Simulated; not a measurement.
Reactions of CH2F2SSi, SMILES `F[Si]1(F)CS1`.

Isolated molecules relaxed with PBE0-D4/def2-TZVP; ΔE leaves out vibrations. CBS: MP2 limit from def2 TZ/QZ plus the TZ coupled-cluster correction, frozen cores. DFT in def2-TZVPP. For Ge outer-core shells are correlated without core-valence functions, which leaves a few kJ/mol of doubt a bond. Scalar relativity is left out up to krypton. One conformer a species, not always the lowest. Close contacts that the SMILES don't draw, and that count in the energies: Al···F 1.96 Å in `F[CH](F)[AlH2]`; Al···F 2.14 Å in `FC[BH][AlH2]`.

```tsv
reaction	CCSD(T)/CBS(def2) (kJ/mol)
`F[Si]1(F)CS1` + `C=[CH][GeH3]` → `F[Si]1([GeH3])CS1` + `C=CF`	?
`F[Si]1(F)CS1` + `C[S][AlH][Cl]` → `F[SiH]1CS1` + `C[S][Al]([F])[Cl]`	-47
`F[Si]1(F)CS1` + `F[CH]([AlH2])[SiH3]` → `F[Si]1([SiH3])CS1` + `F[CH](F)[AlH2]`	?
`F[Si]1(F)CS1` + `C[SiH2]BS` → `F[SiH]1CS1` + `C[SiH](F)BS`	?
`F[Si]1(F)CS1` + `N[SiH2]SS` → `N[Si]1(F)CS1` + `F[SiH2]SS`	-11
`F[Si]1(F)CS1` + `CCS[SiH2]C` → `C[Si]1(F)CS1` + `C[SiH2]SCF`	166
`F[Si]1(F)CS1` + `Cl[Si](Cl)(Cl)[GeH3]` → `F[Si]1([GeH3])CS1` + `F[Si](Cl)(Cl)Cl`	-10
`F[Si]1(F)CS1` + `CC[BH][AlH2]` → `C[Si]1(F)CS1` + `FC[BH][AlH2]`	148
`F[Si]1(F)CS1` + `N[Si](N)([SiH3])[SiH3]` → `F[Si]1([SiH3])CS1` + `N[Si](N)(F)[SiH3]`	-43
```

(1) Fill in the missing values. (Estimate.)

Largest T1 diagnostic: 0.014, for `C[SiH2]BS`.

Answers

(1) The calculation gave: `F[Si]1(F)CS1` + `C=[CH][GeH3]` → `F[Si]1([GeH3])CS1` + `C=CF`: +173.0 kJ/mol; `F[Si]1(F)CS1` + `F[CH]([AlH2])[SiH3]` → `F[Si]1([SiH3])CS1` + `F[CH](F)[AlH2]`: +176.9 kJ/mol; `F[Si]1(F)CS1` + `C[SiH2]BS` → `F[SiH]1CS1` + `C[SiH](F)BS`: 0.0 kJ/mol.

Wall-clock times of runs on species here (5 to 15 atoms): PBE0-D4/def2-TZVPP single point (24 runs), 1.1 to 15 s each on 2 to 4 threads, plus one NVIDIA H100 GPU for 2 of the runs; PBE0-D4/def2-TZVP vibrational analysis (18 runs), 30 s to 4.1 min each on 2 to 4 threads. They ran on various AMD EPYC, Arm Neoverse and Intel Xeon processors (where recorded). Some hosts and some GPUs were shared with other jobs. The program was a development build.
